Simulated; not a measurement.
The numbers below are computed, except where a source is named.
Es XIII, configuration [Hg] 5f5 6p2.

Level of theory: scalar-relativistic Kohn-Sham, BLYP, spin-polarised, spherical densities, finite nucleus; open shells are filled with parallel spins first (spin-orbit coupling, left out, can overturn this in heavy ions); Fermi nuclear charge, rms radius 5.85 fm (estimated from 0.836 A^(1/3) + 0.57 fm) (a radial shooting solver on a logarithmic mesh with Libxc functionals).

Energy parts (eV):
part                       energy
total                  -918551.02
kinetic                1116514.52
electron-nucleus      -2339892.90
Hartree                 319337.17
exchange-correlation    -14509.81

Orbitals (lengths in bohr, moments of r in powers of bohr):
[
 {"orbital": "1s up", "occ.": "1", "eigenvalue (eV)": "-139214.3", "<r^4>": "1.312e-07"},
 {"orbital": "1s down", "occ.": "1", "eigenvalue (eV)": "-139214.2", "<r^4>": "1.312e-07"},
 {"orbital": "2s up", "occ.": "1", "eigenvalue (eV)": "-26967.08", "<r^4>": "0.00001728"},
 {"orbital": "2s down", "occ.": "1", "eigenvalue (eV)": "-26966.96", "<r^4>": "0.00001728"},
 {"orbital": "2p up", "occ.": "3", "eigenvalue (eV)": "-21822.25", "<r^4>": "0.00001707"},
 {"orbital": "2p down", "occ.": "3", "eigenvalue (eV)": "-21822.09", "<r^4>": "0.00001707"},
 {"orbital": "3s up", "occ.": "1", "eigenvalue (eV)": "-7126.906", "<r^4>": "0.0006076"},
 {"orbital": "3s down", "occ.": "1", "eigenvalue (eV)": "-7125.820", "<r^4>": "0.0006075"},
 {"orbital": "3p up", "occ.": "3", "eigenvalue (eV)": "-5722.422", "<r^4>": "0.0007700"},
 {"orbital": "3p down", "occ.": "3", "eigenvalue (eV)": "-5721.267", "<r^4>": "0.0007698"},
 {"orbital": "3d up", "occ.": "5", "eigenvalue (eV)": "-4637.191", "<r^4>": "0.0006012"},
 {"orbital": "3d down", "occ.": "5", "eigenvalue (eV)": "-4636.257", "<r^4>": "0.0006010"},
 {"orbital": "4s up", "occ.": "1", "eigenvalue (eV)": "-2048.148", "<r^4>": "0.01181"},
 {"orbital": "4s down", "occ.": "1", "eigenvalue (eV)": "-2047.371", "<r^4>": "0.01181"},
 {"orbital": "4p up", "occ.": "3", "eigenvalue (eV)": "-1590.327", "<r^4>": "0.01706"},
 {"orbital": "4p down", "occ.": "3", "eigenvalue (eV)": "-1589.644", "<r^4>": "0.01704"},
 {"orbital": "4d up", "occ.": "5", "eigenvalue (eV)": "-1176.993", "<r^4>": "0.02096"},
 {"orbital": "4d down", "occ.": "5", "eigenvalue (eV)": "-1176.230", "<r^4>": "0.02091"},
 {"orbital": "4f up", "occ.": "7", "eigenvalue (eV)": "-756.8262", "<r^4>": "0.02143"},
 {"orbital": "4f down", "occ.": "7", "eigenvalue (eV)": "-755.7112", "<r^4>": "0.02134"},
 {"orbital": "5s up", "occ.": "1", "eigenvalue (eV)": "-631.5916", "<r^4>": "0.1894"},
 {"orbital": "5s down", "occ.": "1", "eigenvalue (eV)": "-628.2257", "<r^4>": "0.1878"},
 {"orbital": "5p up", "occ.": "3", "eigenvalue (eV)": "-483.7001", "<r^4>": "0.3110"},
 {"orbital": "5p down", "occ.": "3", "eigenvalue (eV)": "-479.5995", "<r^4>": "0.3078"},
 {"orbital": "5d up", "occ.": "5", "eigenvalue (eV)": "-340.0886", "<r^4>": "0.5433"},
 {"orbital": "5d down", "occ.": "5", "eigenvalue (eV)": "-335.3794", "<r^4>": "0.5371"},
 {"orbital": "6s up", "occ.": "1", "eigenvalue (eV)": "-245.7319", "<r^4>": "2.768"},
 {"orbital": "6s down", "occ.": "1", "eigenvalue (eV)": "-240.2953", "<r^4>": "2.824"},
 {"orbital": "5f up", "occ.": "5", "eigenvalue (eV)": "-202.9780", "<r^4>": "1.359"},
 {"orbital": "6p up", "occ.": "2", "eigenvalue (eV)": "-199.4525", "<r^4>": "4.764"},
 {"orbital": "5f down", "occ.": "0", "eigenvalue (eV)": "-197.7243", "<r^4>": "1.369"},
 {"orbital": "6p down", "occ.": "0", "eigenvalue (eV)": "-194.5992", "<r^4>": "4.978"},
 {"orbital": "6d up", "occ.": "0", "eigenvalue (eV)": "-151.8887", "<r^4>": "9.327"},
 {"orbital": "6d down", "occ.": "0", "eigenvalue (eV)": "-148.3241", "<r^4>": "10.04"},
 {"orbital": "7s up", "occ.": "0", "eigenvalue (eV)": "-130.2528", "<r^4>": "25.23"},
 {"orbital": "7s down", "occ.": "0", "eigenvalue (eV)": "-128.9581", "<r^4>": "26.39"}
]

The highest occupied level is 6p up at -199.45 eV. Spin moment in Bohr magnetons: 7. Summed over all electrons, <r^2> = 24.88 bohr^2, which gives a Langevin (diamagnetic) susceptibility term of -19.7 x 10^-6 cm^3/mol. For comparison, the ionisation energy in NIST's Atomic Spectra Database is 231 eV (theoretical). In exact Kohn-Sham theory the highest level is minus the ionisation energy, but local and semilocal functionals leave it too shallow, through self-interaction and a potential that decays too fast; potentials with the right tail come closer. The density falls to 0.001 e/bohr^3 at r = 2.46 bohr. The spin density at the nucleus is -81.5 e/bohr^3 (1s -8.8, 2s -1.7, 3s -30.0, 4s 32.4, 5s -104.4, 6s 31.1). The electron density at the nucleus is 1.256e+07 e/bohr^3 (large components only).

Run time: the calculation behind this took 0.43 s of wall time on one thread (processor not recorded).
